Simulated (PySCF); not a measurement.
Be(F)(NH2) (BeFH₂N), SMILES [Be]([NH2])[F]. Heavy atoms are numbered as in [Be:1]([F:2])[NH2:3]. Hydrogens are named by the atom that carries them.

Geometry optimised at TPSSh-D3(BJ)/def2-TZVP. One conformer was computed; it need not be the lowest.

Level of theory: CAM-B3LYP/def2-TZVPD (PySCF).

Mulliken values depend strongly on the basis, most of all with diffuse functions as here. Atomic charges (e), one atom of each kind:

| atom | meta-Löwdin | Mulliken | IAO |
|---|---|---|---|
| Be1 | 1.46 | 0.06 | 1.62 |
| F2 | -0.80 | -0.18 | -0.86 |
| N3 (NH2) | -1.10 | -0.34 | -1.30 |
| H on N3 | 0.22 | 0.23 | 0.27 |
